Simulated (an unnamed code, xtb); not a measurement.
One start relaxed at several levels (xtb for GFN2-xTB, else the unnamed code in def2-TZVP; correlated levels with the program's default frozen cores; the unnamed code runs restricted): [GeH3]+, start shape: trigonal planar.

```xyz
4

Ge     0.0000     0.0000     0.0000
H     -0.0838     1.1676    -1.0717
H     -1.2633    -0.3470     0.8959
H      1.3471    -0.8206     0.1759
```
Charge +1, spin multiplicity 1.

Bonds are judged by distance (1.2 times the sum of covalent radii, 1.32 for bridging hydrogen, 1.5 where pieces are held stiffly; atoms across a flat four-ring of two O, N, S or halogen bridges, and doubly bridged s-block atoms, are not joined).

```tsv
level	first stationary point	lowering from it (kcal/mol)	final structure	point group	Ge–H bonds (Å)	lowest mode (cm⁻¹)	rough cost (core-s, shared machine)
GFN2-xTB	minimum	0.0	same bonds, trigonal planar	D3h	1.533	631	-
HF	minimum	0.0	same bonds, trigonal planar	D3h	1.513	851	9
r2SCAN	minimum	0.0	same bonds, trigonal planar	D3h	1.519	802	20
MP2	minimum	0.0	same bonds, trigonal planar	D3h	1.510	822	10
CCSD(T)	minimum	0.0	same bonds, trigonal planar	D3h	1.519	797	70
```
